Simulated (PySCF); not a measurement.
**U⁵⁹⁺: ionisation energy**

U⁵⁹⁺ [Ar] 3d10 4s2 4p3 [4p1/2^2 4p3/2^1, M_J = 3/2] → U⁶⁰⁺ [Ar] 3d10 4s2 4p2 [4p1/2^2, M_J = 0], as a difference of total energies. Computed with PySCF 2.14 in an uncontracted even-tempered set (16 s from 10 bohr⁻², ratio 2.8; 14 p from 13 bohr⁻², ratio 2.8; 8 d from 24 bohr⁻², ratio 2.8; 4 f from 56 bohr⁻², ratio 3), with the two-component X2C-1e Hamiltonian. Correlated levels: [Ne] frozen; the 78 highest virtual spinors dropped. "Screened" scales the spin-orbit matrix elements by Boettger's factors to mimic the two-electron term; Breit and QED terms are absent.

```csv
method,ionisation energy (eV)
GHF (spin-free),3912.6
GMP2 (spin-free),3913.5
GHF (screened spin-orbit),3818.2
GMP2 (screened spin-orbit),3819.1
```

Breit and QED terms and the two-electron picture change are absent.

The spin-free rows relax to the high-spin LS determinant and lack the spin-orbit shift.

The labels give the starting determinants; with spin-orbit coupling the two ends relaxed to ⟨J²⟩ = 3.75, ⟨L²⟩ = 2.73, ⟨S²⟩ = 1.58 and ⟨J²⟩ = 0.00, ⟨L²⟩ = 1.44, ⟨S²⟩ = 1.44.

For comparison: 3827 ± 7 eV (theoretical estimate listed by NIST; NIST Atomic Spectra Database, ionization energies).
